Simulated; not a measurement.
All-electron atom: Ti4+ in [Ne] 3s2 3p4 3d2 (not the ground configuration).

All-electron calculation, Dirac Kohn-Sham, LDA (Slater exchange, Perdew-Wang correlation), spin-unpolarised, spherical densities, point nucleus; open shells fill j = l - 1/2 first. Program: a radial shooting solver on a logarithmic mesh with Libxc functionals.

Energy parts (hartree):
| part | energy |
|---|---|
| total | -845.65229 |
| kinetic | 853.59635 |
| electron-nucleus | -1977.03143 |
| Hartree | 316.10808 |
| exchange-correlation | -38.32529 |

Orbitals (lengths in bohr, moments of r in powers of bohr; <r^-3> diverges for s and p1/2; r(max) is where P^2 peaks):
| orbital | occ. | eigenvalue (hartree) | <r^2> | <r^-3> | <r^4> | r(max) |
|---|---|---|---|---|---|---|
| 1s1/2 | 2 | -180.7320 | 0.006536 | - | 0.0001099 | 0.04564 |
| 2s1/2 | 2 | -21.83984 | 0.1251 | - | 0.02757 | 0.2693 |
| 2p1/2 | 2 | -18.63655 | 0.1023 | - | 0.02160 | 0.2176 |
| 2p3/2 | 4 | -18.42383 | 0.1041 | 260.8 | 0.02229 | 0.2198 |
| 3s1/2 | 2 | -4.23567 | 1.086 | - | 1.853 | 0.8559 |
| 3p1/2 | 2 | -3.36385 | 1.206 | - | 2.407 | 0.8733 |
| 3p3/2 | 2 | -3.33621 | 1.221 | 34.08 | 2.467 | 0.8792 |
| 3d3/2 | 2 | -1.98272 | 1.552 | 3.158 | 4.698 | 0.8676 |
| 3d5/2 | 0 | -1.97985 | 1.557 | 3.127 | 4.724 | 0.8691 |
| 4s1/2 | 0 | -1.38945 | 6.245 | - | 56.07 | 2.193 |
| 4p1/2 | 0 | -1.15171 | 7.567 | - | 83.43 | 2.401 |
| 4p3/2 | 0 | -1.14621 | 7.634 | 6.790 | 84.87 | 2.413 |
| 4d3/2 | 0 | -0.80026 | 11.45 | 0.6613 | 196.7 | 2.945 |
| 4d5/2 | 0 | -0.79964 | 11.47 | 0.6555 | 197.3 | 2.948 |
| 4f5/2 | 0 | -0.57662 | 14.98 | 0.05562 | 351.4 | 3.151 |
| 4f7/2 | 0 | -0.57659 | 14.98 | 0.05558 | 351.5 | 3.151 |

The highest occupied level is 3d3/2 at -53.953 eV. The density falls to 0.001 e/bohr^3 at r = 2.67 bohr. Summed over all electrons, <r^2> = 11.02 bohr^2, which gives a Langevin (diamagnetic) susceptibility term of -8.72 x 10^-6 cm^3/mol.

The calculation behind this took 0.14 s of wall time on one thread of Arm Neoverse N1. The host was shared, so the time is rough.
